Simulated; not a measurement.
Results of a calculation; reference values are marked as such.
Species: neutral plutonium. Configuration: [Rn] 5f6 7s2.

Level of theory: Dirac Kohn-Sham, PBE, spin-unpolarised, spherical densities, point nucleus; open shells fill j = l - 1/2 first (a radial shooting solver on a logarithmic mesh with Libxc functionals).

Energy parts (hartree):
total: -29692.1428
kinetic: 36900.8883
electron-nucleus: -77140.3189
Hartree: 11045.8288
exchange-correlation: -498.5409

Orbitals (lengths in bohr, moments of r in powers of bohr; r(max) is where P^2 peaks):
orbital  occ.  eigenvalue (hartree)    r(max)
1s1/2       2             -4487.169  0.007793
2s1/2       2             -844.7655   0.04692
2p1/2       2             -814.8431   0.03330
2p3/2       4             -658.1040   0.04251
3s1/2       2             -214.6298    0.1326
3p1/2       2             -201.0860    0.1226
3p3/2       4             -164.7623    0.1409
3d3/2       4             -143.6149    0.1082
3d5/2       6             -136.3411    0.1130
4s1/2       2             -55.30113    0.2949
4p1/2       2             -49.17052    0.2907
4p3/2       4             -39.59766    0.3258
4d3/2       4             -29.92698    0.3132
4d5/2       6             -28.18014    0.3232
4f5/2       6             -15.45790    0.2735
4f7/2       8             -14.99422    0.2779
5s1/2       2             -12.30936    0.6094
5p1/2       2              -9.89534    0.6259
5p3/2       4              -7.57389    0.6981
5d3/2       4              -4.05827    0.7506
5d5/2       6              -3.71385    0.7740
5f5/2       6              -0.07605    0.9858
5f7/2       0              -0.03969     1.007
6s1/2       2              -1.78016     1.297
6p1/2       2              -1.08896     1.417
6p3/2       4              -0.72882     1.623
7s1/2       2              -0.14102     3.503

The highest occupied level is 5f5/2 at -2.069 eV. The density falls to 0.001 e/bohr^3 at r = 5.24 bohr. Summed over all electrons, <r^2> = 98.29 bohr^2, which gives a Langevin (diamagnetic) susceptibility term of -77.8 x 10^-6 cm^3/mol.

The run behind this took 0.3 s of wall time on one thread (processor not recorded).
